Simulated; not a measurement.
Values are calculated unless marked as measured or tabulated.
Species: Rn2+. Configuration: [Hg] 6p3 6d1 (not the ground configuration).

Level of theory: non-relativistic Kohn-Sham, PBE, spin-polarised, spherical densities, point nucleus; open shells are filled with parallel spins first (spin-orbit coupling, left out, can overturn this in heavy ions); relativity is left out, which matters for an element this heavy (a radial shooting solver on a logarithmic mesh with Libxc functionals).

Energy parts (eV):
| part | energy |
|---|---|
| total | -595085.93 |
| kinetic | 594957.34 |
| electron-nucleus | -1412480.15 |
| Hartree | 233064.62 |
| exchange-correlation | -10627.75 |

Orbitals (lengths in bohr, moments of r in powers of bohr):
| orbital | occ. | eigenvalue (eV) | <r> |
|---|---|---|---|
| 1s up | 1 | -87283.97 | 0.01759 |
| 1s down | 1 | -87283.90 | 0.01759 |
| 2s up | 1 | -14902.44 | 0.07383 |
| 2s down | 1 | -14902.40 | 0.07383 |
| 2p up | 3 | -14380.12 | 0.06231 |
| 2p down | 3 | -14380.05 | 0.06231 |
| 3s up | 1 | -3652.679 | 0.1849 |
| 3s down | 1 | -3652.632 | 0.1849 |
| 3p up | 3 | -3401.326 | 0.1757 |
| 3p down | 3 | -3401.268 | 0.1757 |
| 3d up | 5 | -2932.012 | 0.1527 |
| 3d down | 5 | -2931.953 | 0.1527 |
| 4s up | 1 | -872.9974 | 0.4002 |
| 4s down | 1 | -872.9088 | 0.4002 |
| 4p up | 3 | -760.2968 | 0.4013 |
| 4p down | 3 | -760.2007 | 0.4013 |
| 4d up | 5 | -551.3151 | 0.4017 |
| 4d down | 5 | -551.2114 | 0.4017 |
| 4f up | 7 | -265.1894 | 0.3993 |
| 4f down | 7 | -265.0789 | 0.3992 |
| 5s up | 1 | -182.1851 | 0.8593 |
| 5s down | 1 | -181.9111 | 0.8591 |
| 5p up | 3 | -141.7807 | 0.9085 |
| 5p down | 3 | -141.4944 | 0.9076 |
| 5d up | 5 | -73.6563 | 1.060 |
| 5d down | 5 | -73.2061 | 1.054 |
| 6s up | 1 | -37.2588 | 2.006 |
| 6s down | 1 | -34.6352 | 1.989 |
| 6p up | 3 | -27.2035 | 2.269 |
| 6p down | 0 | -24.3963 | 2.273 |
| 6d up | 1 | -13.2987 | 3.153 |
| 6d down | 0 | -10.8500 | 3.294 |

The highest occupied level is 6d up at -13.299 eV. The configuration is held as typed, so some empty levels lie below it. Virial ratio -V/T = 2.00022. The density falls to 0.001 e/bohr^3 at r = 4.35 bohr. The electron density at the nucleus is 4.58e+05 e/bohr^3. The spin density at the nucleus is -2.480 e/bohr^3 (1s -0.201, 2s 0.018, 3s 0.040, 4s 0.005, 5s 0.127, 6s -2.469). Spin moment in Bohr magnetons: 4. Summed over all electrons, <r^2> = 63.88 bohr^2, which gives a Langevin (diamagnetic) susceptibility term of -50.6 x 10^-6 cm^3/mol.

The run behind this took 0.34 s (wall time) on one thread (processor not recorded).
